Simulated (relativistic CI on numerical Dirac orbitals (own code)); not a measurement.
# Electric-dipole lines of Og81+

Method of calculation: Dirac-Coulomb-Breit CI, separate exchange-only KLI orbitals for each configuration, model QED (radiative potential, 1s self-energy scaled to tabulated hydrogen-like ionisation energies up to Z = 110 and extrapolated), unscaled Slater integrals (own radial code, finite nucleus).

CI space (outside the closed core [Ar] 3d10): 4s²4p⁶4d, 4s²4p⁶4f, 4s²4p⁵4d², 4s²4p⁵4d4f, 4s4p⁶4d², 4s4p⁶4d4f, 4s²4p⁶5s, 4s²4p⁶5p, 4s²4p⁵4d5s, 4s²4p⁶5d, 4s²4p⁶5f, 4s²4p⁶5g, 4s²4p⁵4d5p, 4s4p⁶4f5s, 4p⁶4d²4f, 4s²4p⁶6s, 4s²4p⁵4d5d, 4p⁶4d³, 4p⁵4d⁴, 4p⁵4d³4f, 4p⁶4d4f², 4p⁶4f³, 4p⁵4d²4f², 4p⁵4d4f³, 4p⁶4f²5s, 4s4p⁶4f², 4s4p⁵4f³, 4s4p⁶4f5p, 4s4p⁵4f²5p, 4p⁶4f²5p. Double excitations out of closed p, d and f shells are left out; levels of such configurations are missing from the list, as are those of other unlisted configurations, and high levels can miss mixing partners. These lack a partner that the ground configuration has and come out too high: 4s²4p⁵4d5s, 4s²4p⁵4d5p, 4s²4p⁵4d5d, 4s²4p⁶5d, 4s²4p⁶5f.

| λ vac (nm) | Lower | Upper | A (s⁻¹) | E lower (10³ cm⁻¹) | E upper (10³ cm⁻¹) |
| --- | --- | --- | --- | --- | --- |
| 0.40251 | 4s²4p⁶4d ²D3/2 [1] | 4s²4p⁵4d5d ²F°5/2 [304] | 1.17e+14 | 0.0 | 24844.0 |
| 0.40255 | 4s²4p⁶4d ²D5/2 [2] | 4s²4p⁵4d5d ²F°7/2 [358] | 8.71e+13 | 1710.1 | 26552.1 |
| 0.40259 | 4s²4p⁶4d ²D5/2 [2] | 4s²4p⁵4d5d ²P°3/2 [357] | 1.27e+14 | 1710.1 | 26549.2 |
| 0.40349 | 4s²4p⁶4d ²D5/2 [2] | 4s²4p⁵4d5d ²D°5/2 [353] | 7.77e+13 | 1710.1 | 26494.2 |
| 0.42485 | 4s²4p⁶4d ²D3/2 [1] | 4s²4p⁶5f ²F°5/2 [265] | 1.31e+14 | 0.0 | 23538.0 |
| 0.45238 | 4s²4p⁶4d ²D5/2 [2] | 4s²4p⁶5f ²F°7/2 [266] | 1.46e+14 | 1710.1 | 23815.6 |
| 0.49234 | 4s²4p⁵4d² ²F°5/2 [20] | 4s²4p⁶5g ²G7/2 [308] | 1.11e+14 | 4561.2 | 24872.5 |
| 0.50434 | 4s²4p⁶4f ²F°5/2 [23] | 4s²4p⁶5g ²G7/2 [308] | 1.40e+14 | 5044.8 | 24872.5 |
| 0.50934 | 4s²4p⁶4f ²F°7/2 [24] | 4s²4p⁶5g ²G9/2 [315] | 2.51e+14 | 5358.9 | 24992.0 |
| 0.57656 | 4s²4p⁶4d ²D5/2 [2] | 4s²4p⁵4d5s ²P°3/2 [178] | 5.72e+13 | 1710.1 | 19054.3 |
| 0.58433 | 4s²4p⁶4d ²D5/2 [2] | 4s²4p⁵4d5s ²D°5/2 [177] | 5.91e+13 | 1710.1 | 18823.9 |
| 0.58602 | 4s²4p⁶4d ²D3/2 [1] | 4s²4p⁵4d5s ²D°3/2 [143] | 7.48e+13 | 0.0 | 17064.2 |
| 0.58637 | 4s²4p⁶4d ²D3/2 [1] | 4s²4p⁵4d5s ²F°5/2 [142] | 5.98e+13 | 0.0 | 17054.0 |
| 0.58825 | 4s²4p⁶4d ²D5/2 [2] | 4s²4p⁵4d5s ²F°7/2 [173] | 5.55e+13 | 1710.1 | 18709.6 |
| 0.65412 | 4s²4p⁵4d² ²G°7/2 [6] | 4s²4p⁵4d5p ²D5/2 [153] | 4.42e+13 | 2701.4 | 17989.2 |
| 0.74957 | 4s²4p⁶4d ²D3/2 [1] | 4s²4p⁵4d² ²D°3/2 [110] | 1.31e+14 | 0.0 | 13341.1 |
| 0.75160 | 4s²4p⁶4f ²F°7/2 [24] | 4s²4p⁵4d4f ²D5/2 [171] | 8.42e+13 | 5358.9 | 18663.9 |
| 0.75179 | 4s²4p⁶4d ²D5/2 [2] | 4s²4p⁵4d² ²P°3/2 [119] | 8.48e+13 | 1710.1 | 15011.7 |
| 0.75302 | 4s²4p⁶4d ²D3/2 [1] | 4s²4p⁵4d² ²P°1/2 [109] | 6.24e+13 | 0.0 | 13279.9 |
| 0.75319 | 4s²4p⁶4d ²D5/2 [2] | 4s²4p⁵4d² ²F°7/2 [118] | 8.44e+13 | 1710.1 | 14987.0 |
| 0.75421 | 4s²4p⁶4f ²F°7/2 [24] | 4s²4p⁵4d4f ²G9/2 [169] | 7.34e+13 | 5358.9 | 18617.9 |
| 0.75508 | 4s²4p⁶4d ²D5/2 [2] | 4s²4p⁵4d² ²D°5/2 [117] | 8.52e+13 | 1710.1 | 14953.8 |
| 0.75634 | 4s²4p⁶4f ²F°7/2 [24] | 4s²4p⁵4d4f ²F7/2 [166] | 6.93e+13 | 5358.9 | 18580.5 |
| 0.76986 | 4s²4p⁶4d ²D3/2 [1] | 4s²4p⁵4d² ⁴G°5/2 [108] | 2.14e+13 | 0.0 | 12989.4 |
| 0.80421 | 4s²4p⁵4d4f ²I11/2 [35] | 4s4p⁶4d4f ⁴H°9/2 [198] | 5.96e+13 | 7376.9 | 19811.5 |
| 0.80425 | 4s²4p⁵4d² ⁴F°5/2 [5] | 4s4p⁶4d² ⁴F5/2 [121] | 2.76e+13 | 2692.2 | 15126.1 |
| 0.80433 | 4s²4p⁵4d² ²H°11/2 [13] | 4s4p⁶4d² ²G9/2 [132] | 5.76e+13 | 4403.5 | 16836.3 |
| 0.80485 | 4s²4p⁵4d² ²G°7/2 [6] | 4s4p⁶4d² ⁴F5/2 [121] | 6.52e+13 | 2701.4 | 15126.1 |
| 0.80542 | 4s²4p⁵4d² ⁴D°3/2 [3] | 4s4p⁶4d² ⁴F3/2 [120] | 3.90e+13 | 2630.2 | 15046.1 |
| 0.80697 | 4s²4p⁵4d² ⁴G°9/2 [9] | 4s4p⁶4d² ⁴F7/2 [129] | 5.70e+13 | 4333.3 | 16725.3 |
| 0.80712 | 4s²4p⁵4d² ²P°3/2 [7] | 4s4p⁶4d² ⁴P1/2 [122] | 9.36e+13 | 2849.7 | 15239.5 |
| 0.80719 | 4s²4p⁵4d² ⁴G°11/2 [25] | 4s4p⁶4d² ⁴F9/2 [164] | 5.68e+13 | 6034.5 | 18423.1 |
| 0.80726 | 4s²4p⁵4d² ⁴F°7/2 [10] | 4s4p⁶4d² ⁴F5/2 [130] | 4.31e+13 | 4354.3 | 16742.0 |
| 1.9823 | 4s²4p⁶4d ²D3/2 [1] | 4s²4p⁶4f ²F°5/2 [23] | 1.14e+13 | 0.0 | 5044.8 |
| 2.0373 | 4s²4p⁵4d² ⁴F°5/2 [5] | 4s²4p⁵4d4f ⁴G7/2 [45] | 3.83e+12 | 2692.2 | 7600.6 |
| 2.0502 | 4s²4p⁵4d² ²G°7/2 [6] | 4s²4p⁵4d4f ²H9/2 [44] | 4.81e+12 | 2701.4 | 7579.0 |
| 2.0762 | 4s²4p⁵4d² ²H°11/2 [13] | 4s²4p⁵4d4f ²I13/2 [73] | 3.71e+12 | 4403.5 | 9220.1 |
| 2.0765 | 4s²4p⁵4d² ⁴G°9/2 [9] | 4s²4p⁵4d4f ⁴H11/2 [68] | 2.42e+12 | 4333.3 | 9149.0 |
| 2.0795 | 4s²4p⁶4d ²D5/2 [2] | 4s²4p⁵4d² ²D°5/2 [33] | 1.01e+13 | 1710.1 | 6519.0 |
| 2.0808 | 4s²4p⁶4d ²D3/2 [1] | 4s²4p⁵4d² ²P°1/2 [22] | 8.38e+12 | 0.0 | 4806.0 |
| 2.0848 | 4s²4p⁶4f ²F°7/2 [24] | 4s²4p⁵4d4f ²F7/2 [106] | 7.42e+12 | 5358.9 | 10155.5 |
| 2.0936 | 4s²4p⁶4d ²D5/2 [2] | 4s²4p⁵4d² ²P°3/2 [32] | 7.51e+12 | 1710.1 | 6486.6 |
| 2.1105 | 4s²4p⁶4d ²D3/2 [1] | 4s²4p⁵4d² ²D°3/2 [21] | 7.58e+12 | 0.0 | 4738.3 |
| 2.1601 | 4s²4p⁶4d ²D5/2 [2] | 4s²4p⁵4d² ²F°7/2 [31] | 4.16e+12 | 1710.1 | 6339.5 |
| 2.1990 | 4s²4p⁶4f ²F°5/2 [23] | 4s²4p⁵4d4f ²G7/2 [84] | 9.48e+12 | 5044.8 | 9592.2 |

Terms are leading LS components. Brackets give the number of a level in order of energy, since labels repeat. The list gives strong lines, with weight on those to low levels, without lines whose two gauges differ by over a factor of 2.5, among the lowest 400 of 8273 levels, so that lines to higher ones, which can be the strongest, are missing. Levels whose partners in the same complex of configurations lie outside the list can be far off, and so can their lines. Rates are taken at the computed energies, electric ones in the length gauge.

At this charge energies of transitions that change n are usually good to better than 1 %, and those within a shell (Δn = 0) to a few per cent.

LS names give the leading component of a level, which can be under half, so a name can repeat, a term be missing and a line seem to break the LS rules.

The calculation behind this took 14 s (wall time) on one thread of Arm Neoverse V1. The host was shared with other jobs, which can slow a run.
